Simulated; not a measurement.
A set of 12 reactions (ligand exchange), with CCSD(T)/CBS values in kJ/mol:

```
                                                                           reaction      ΔE
                                      `[CH3][Cd][OH]` + HCl → `[CH3][Cd][Cl]` + H₂O  -121.9
                                               `NB(N)O` + H₂Te → `NB(O)[TeH]` + NH₃    36.4
                              `NC#[C][GeH3]` + `OB(O)O` → `OB(O)[O][GeH3]` + `C#CN`    -5.3
          `CS[SiH](Cl)Cl` + `[NH2][GeH2][Cl]` → `[Cl][GeH2][NH][SiH](Cl)Cl` + CH₃SH    -7.8
                                 `C[SiH2]S[SiH2]Cl` + H–F → `C[SiH2]S[SiH2]F` + HCl   -41.5
                      `O[SiH](F)[TeH]` + `[SH][GeH3]` → `O[SiH](F)[S][GeH3]` + H₂Te   -15.6
                       `N[Si]N([SiH3])[SiH3]` + CH₃OH → `CO[Si]N` + `[SiH3]N[SiH3]`   -37.2
`Cl[SiH2]O[SiH](Cl)Cl` + `N[Si](F)(F)Cl` → `F[Si](F)(Cl)N[SiH2]Cl` + `O[SiH](Cl)Cl`    50.0
                                `BN(C)[SiH2][SiH3]` + H–F → `F[SiH2][SiH3]` + `BNC`   -81.6
                  `OC([SiH3])([SiH3])S` + `[AsH3]` → `[SiH3][AsH2]` + `OC([SiH3])S`   -24.1
                           `[BH2][Zn][OH]` + `[SiH3]S` → `[BH2][Zn][S][SiH3]` + H₂O   -65.6
                  `C[CH2][In]([NH2])[SH]` + `CNC` → `C[CH2][In]([SH])[N](C)C` + NH₃    -1.4
```

Program: an electronic-structure code. Geometries: PBE0-D4/def2-TZVP. ΔE: electronic, gas phase. CCSD(T)/CBS adds triple-zeta CCSD(T) − MP2 to the extrapolated MP2 energy (def2 sets, frozen cores). This one scheme is used for every species. DFT in def2-TZVPP. Elements past krypton have def2 core potentials. For As, Cd, Ge, In, Te outer-core shells are correlated without core-valence functions, which leaves a few kJ/mol of doubt a bond. Scalar relativity is left out up to krypton. Each species was taken in one conformer, which may not be the lowest.

Task: Give the mean, mean absolute and largest difference (level minus CCSD(T)/CBS, kJ/mol) for: PBE-D4, PBE0-D4, ωB97X-V, ωB97M-V, r2SCAN, PBE0, HF/def2-TZVPP, MP2/def2-TZVPP, CCSD/def2-TZVPP, CCSD(T)/def2-TZVPP, MP2/def2-QZVPP, HF/CBS(def2), MP2/CBS(def2), CCSD/CBS(def2). (An estimate is asked.)

Result: the program gave:
```json
{"level": "PBE-D4", "mean": "2.9", "mean absolute": "5.2", "largest": "14.4"}
{"level": "PBE0-D4", "mean": "1.2", "mean absolute": "3.9", "largest": "8.6"}
{"level": "ωB97X-V", "mean": "-0.2", "mean absolute": "4.4", "largest": "-9.0"}
{"level": "ωB97M-V", "mean": "0.0", "mean absolute": "3.7", "largest": "8.5"}
{"level": "r2SCAN", "mean": "0.4", "mean absolute": "5.0", "largest": "-13.4"}
{"level": "PBE0", "mean": "0.6", "mean absolute": "6.0", "largest": "10.8"}
{"level": "HF/def2-TZVPP", "mean": "-6.1", "mean absolute": "15.8", "largest": "-32.7"}
{"level": "MP2/def2-TZVPP", "mean": "1.1", "mean absolute": "2.7", "largest": "5.2"}
{"level": "CCSD/def2-TZVPP", "mean": "-0.5", "mean absolute": "4.2", "largest": "8.4"}
{"level": "CCSD(T)/def2-TZVPP", "mean": "0.3", "mean absolute": "2.8", "largest": "6.1"}
{"level": "MP2/def2-QZVPP", "mean": "0.9", "mean absolute": "2.2", "largest": "-5.0"}
{"level": "HF/CBS(def2)", "mean": "-6.2", "mean absolute": "16.5", "largest": "-34.5"}
{"level": "MP2/CBS(def2)", "mean": "0.8", "mean absolute": "2.7", "largest": "-6.9"}
{"level": "CCSD/CBS(def2)", "mean": "-0.9", "mean absolute": "2.9", "largest": "-5.1"}
```

The largest T1 diagnostic in the set is 0.017, for `[BH2][Zn][OH]` (customary mark 0.02).

CCSD(T)/CBS is a level of theory with its own doubt, and the functionals carry their triple-zeta basis error, so these figures describe this set and don't rank the functionals.

Wall times of runs on species here (2 to 19 atoms): PBE-D4/def2-TZVPP single point (43 runs), 0.2 to 20 s each on 2 to 4 threads, plus one NVIDIA H100 GPU for 5 of the runs; B97M-V/def2-TZVPP single point (37 runs), 0.45 to 22 s each on 2 to 4 threads, plus one NVIDIA H100 GPU for 2 of the runs; wB97M-V/def2-TZVPP single point (43 runs), 0.55 to 74 s each on 2 to 4 threads, plus one NVIDIA H100 GPU for 5 of the runs; MP2/def2-QZVPP single point (27 runs), 3.8 to 40 s each on 2 to 4 threads, plus one NVIDIA H100 GPU for 5 of the runs; CCSD(T)/def2-QZVPP single point (14 runs), 0.75 s to 2.9 min each on 2 to 4 threads, plus one NVIDIA H100 GPU for 5 of the runs; PBE0-D4/def2-TZVP vibrational analysis (34 runs), 0.8 s to 8.4 min each on 2 to 4 threads, plus one NVIDIA H100 GPU for one of the runs. They ran on various AMD EPYC, Arm Neoverse and Intel Xeon processors (where recorded). Some hosts and some GPUs were shared, so the times are rough. The program was a development build.
